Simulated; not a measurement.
A set of 12 reactions (substitution), with CCSD(T)/CBS values in kJ/mol:

```tsv
reaction	ΔE
`CC(=S)CCl` + H₂Se → `CC(=S)[SeH]` + `CCl`	-7.8
`OC/C(O)=N\[SiH3]` + NH₃ → `N/C(O)=N\[SiH3]` + CH₃OH	-7.9
`C=CC1=C[SiH2]1` + `N=C[SeH]` → `C=C/N=C\[SeH]` + `C1=C[SiH2]1`	26.9
`CCC(N)CN` + `C=NC(=N)O` → `C=N/C(O)=N\C` + `CC(N)CN`	26.8
`CBCBr` + `C[NH][AlH2]` → `C[N](C)[AlH2]` + `BCBr`	75.9
`CC=C=CN` + `CN[SiH2]N` → `CN[SiH2]NC` + `C=C=CN`	48.9
`C=C(S)Cl` + H₂Se → `C=C(Cl)[SeH]` + H₂S	-1.1
`C[CH]([AlH2])CO` + `BS` → `BSCO` + `C[CH2][AlH2]`	1.9
`C[CH2][Zn][CH3]` + `O[SiH2]S[SiH2]Cl` → `CO[SiH2]S[SiH2]Cl` + `C[CH2][ZnH]`	91.7
`C=C(C)CN` + `[SH][Mg][SH]` → `C[S][Mg][SH]` + `C=CCN`	52.7
`C[SiH2][SiH2][AlH2]` + `B1CN1` → `CN1BC1` + `[AlH2][SiH2][SiH3]`	52.1
`BCCN` + NH₃ → `NCCN` + BH₃	79.6
```

Calculated with an electronic-structure code (gas phase, PBE0-D4/def2-TZVP geometries, no zero-point term in ΔE). CCSD(T)/CBS is the MP2 limit (def2-TZVPP, def2-QZVPP) plus CCSD(T) − MP2 in def2-TZVPP, frozen cores. This one scheme is used for every species. Double bonds are as drawn, so ΔE can hold a change between cis and trans. DFT in def2-TZVPP. B3LYP here is the variant with VWN-RPA as its local correlation; programs differ in this. For Br, Mg, Se outer-core shells are correlated without core-valence functions, which leaves a few kJ/mol of doubt a bond. Scalar relativity is left out up to krypton. One conformer a species, not always the lowest. Close contacts that the SMILES don't draw, and that count in the energies: Br···B 2.47 Å in `CBCBr`; Br···B 2.32 Å in `BCBr`.

(1) Give the mean, mean absolute and largest difference (level minus CCSD(T)/CBS, kJ/mol) for: PBE-D4, r2SCAN-D4, B3LYP-D4, ωB97M-V, B2PLYP, r2SCAN, B3LYP, HF/def2-TZVPP, SCS-MP2/def2-TZVPP, CCSD/def2-TZVPP, CCSD(T)/def2-TZVPP, MP2/def2-QZVPP, MP2/CBS(def2), CCSD/CBS(def2). (Best estimate.)

The largest T1 diagnostic in the set is 0.015, for `C=NC(=N)O` (customary mark 0.02).

CCSD(T)/CBS is a level of theory with its own doubt, and the functionals carry their triple-zeta basis error, so these figures describe this set and don't rank the functionals.

Answers

(1) Computed: 
| level | mean | mean absolute | largest |
| --- | --- | --- | --- |
| PBE-D4 | -3.8 | 5.2 | -10.3 |
| r2SCAN-D4 | -1.8 | 3.9 | -9.5 |
| B3LYP-D4 | -4.3 | 4.7 | -14.2 |
| ωB97M-V | -0.3 | 2.3 | -7.3 |
| B2PLYP | -2.7 | 3.3 | -9.2 |
| r2SCAN | -1.8 | 4.0 | -10.6 |
| B3LYP | -4.1 | 5.5 | -14.6 |
| HF/def2-TZVPP | -3.7 | 8.4 | -22.8 |
| SCS-MP2/def2-TZVPP | -2.2 | 2.9 | -5.7 |
| CCSD/def2-TZVPP | -0.7 | 2.9 | -7.0 |
| CCSD(T)/def2-TZVPP | -1.0 | 2.2 | -5.4 |
| MP2/def2-QZVPP | 0.4 | 2.5 | 7.9 |
| MP2/CBS(def2) | 0.8 | 2.8 | 10.2 |
| CCSD/CBS(def2) | 0.3 | 1.3 | -2.7 |

Wall-clock times of runs on species here (3 to 18 atoms): PBE-D4/def2-TZVPP single point (46 runs), 0.2 to 10 s each on 2 to 4 threads, plus one NVIDIA H100 GPU for 3 of the runs; r2SCAN-D4/def2-TZVPP single point (46 runs), 0.45 to 15 s each on 2 to 4 threads, plus one NVIDIA H100 GPU for 3 of the runs; MP2/def2-QZVPP single point (33 runs), 6 to 41 s each on 2 to 4 threads, plus one NVIDIA H100 GPU for 4 of the runs; PBE0-D4/def2-TZVP vibrational analysis (33 runs), 2.9 s to 5.2 min each on 2 to 4 threads, plus one NVIDIA H100 GPU for one of the runs. They ran on various AMD EPYC, Arm Neoverse and Intel Xeon processors (where recorded). Some hosts and some GPUs were shared, so the times are rough. The program was a development build.
